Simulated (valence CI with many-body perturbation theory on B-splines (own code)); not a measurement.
# Cm LXXXII: key properties

Calculated by configuration interaction combined with many-body perturbation theory (CI+MBPT): five valence electrons over a frozen Dirac-Fock core [Ne], radial functions for each j: 9 s, 9 p, 8 d, 6 f, 3 g, 1 h, with the one-electron correlation potential Σ1, the two-electron term Σ2, the three-electron term Σ3, Breit, model QED; selected CI, second order for the rest, scaled by the run's own slope (own B-spline code, finite nucleus).

The last digits are not significant, and no measured levels were compared; by estimate large intervals hold to a few tenths of a per cent, small ones and those within an open d or f shell to about a per cent. Among the levels kept, up to 1200 cm⁻¹ of a level comes from second order outside the variational space, and about a tenth of that is noise between levels of different J, which matters for small intervals.

Levels are named by their leading jj configuration (3d3/2^4 stands for four electrons in 3d with j = 3/2), which in mixed levels can hold well under half, so a name can repeat and another be missing.

Rates and lifetimes use the calculated energies. Strong lines usually hold to 10 to 20 %, long lifetimes can be off by a factor of two.

(1) What is the ground level?

(2) What are the static dipole polarisabilities of the lowest levels?

(3) Where does the other parity begin?

(4) Among levels below 16142 × 10³ cm⁻¹, which E1 lines absorb most strongly from the ground level?

(5) How well does LS coupling describe the low levels?

Results:

(1) (3s^2 3p1/2^2 3p3/2) J=3/2, composition 49 % 3s2 3p3 2P° + 28 % 3s2 3p3 2D° + 23 % 3s2 3p3 4S°, g = 1.317.

(2) (3s^2 3p1/2^2 3p3/2) J=3/2 0.000662 (tensor 4.1e-05) bohr³, of which the core gives 1.31e-05.

(3) At (3s^2 3p1/2^2 3d3/2) J=3/2, 2599.3 × 10³ cm⁻¹.

(4) to (3s^2 3p1/2 3p3/2 3d3/2) J=3/2 at 0.7411 nm, f = 0.586; to (3s^2 3p1/2 3p3/2 3d3/2) J=5/2 at 0.7524 nm, f = 0.407; to (3s^2 3p1/2 3p3/2 3d3/2) J=1/2 at 0.7436 nm, f = 0.196.

(5) Among the lowest 20 levels the leading LS term, summed over configurations, holds 51 % on average. For single configurations the figures are 48 % in LS and 91 % in jj coupling. Terms mix most in the J = 3/2 level at 12865 × 10³ cm⁻¹, where the leading one holds 28 %.

Run time: the calculation behind this took 29 s (wall time) on one thread of Arm Neoverse V2. The host was shared with other jobs, which can slow a run.
